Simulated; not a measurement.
Program: an electronic-structure code.

The input (input.yaml):

```yaml
crystal:
  periodic: [false, false, false]
  atoms:
    - { symbol: Ti, position_ang: [-0.072128, -0.044832, 0.015295] }
    - { symbol: O, position_ang: [0.042479, 0.076373, 1.798478] }
    - { symbol: H, position_ang: [-0.53139, 0.735367, 2.223761] }
    - { symbol: "N", position_ang: [1.761126, -0.15879, -0.482198] }
    - { symbol: H, position_ang: [1.872135, -0.510101, -1.457893] }
    - { symbol: H, position_ang: [2.62888, -0.118488, 0.005851] }
    - { symbol: "N", position_ang: [-1.132565, 1.503384, -0.539891] }
    - { symbol: H, position_ang: [-1.770357, 1.374847, -1.332305] }
    - { symbol: H, position_ang: [-0.996894, 2.516777, -0.40987] }
    - { symbol: O, position_ang: [-0.839913, -1.487291, -0.833454] }
    - { symbol: H, position_ang: [-0.801401, -2.440636, -0.660011] }
basis:
  gaussian: { orbitals: def2-SVP }
hamiltonian:
  xc: pbe
md:
  timestep: 1.0
  n_steps: 25
  ensemble: nve
  temperature: 400.0
  initial_velocities: maxwell_boltzmann
  seed: 925869
  friction: 0.01
```

Launched with:

```bash
$ dft run input.yaml --threads 4 --pin off --max-ram 5120MiB --backend cpu --events-out ev --progress --plain --runs-dir out
```

Problem. What does the program answer?

Solution. The input was rejected before any iteration.

```
Error: invalid value for `md.friction`: only applies to ensemble: nvt_langevin or npt_langevin — drop it or switch ensemble
```

Time and hardware: the PBE/def2-SVP dynamics run behind this (11 atoms in its input) lasted 0.03 s of wall time on 4 threads of Arm Neoverse V2. The host was shared with other jobs. The program was a development build.
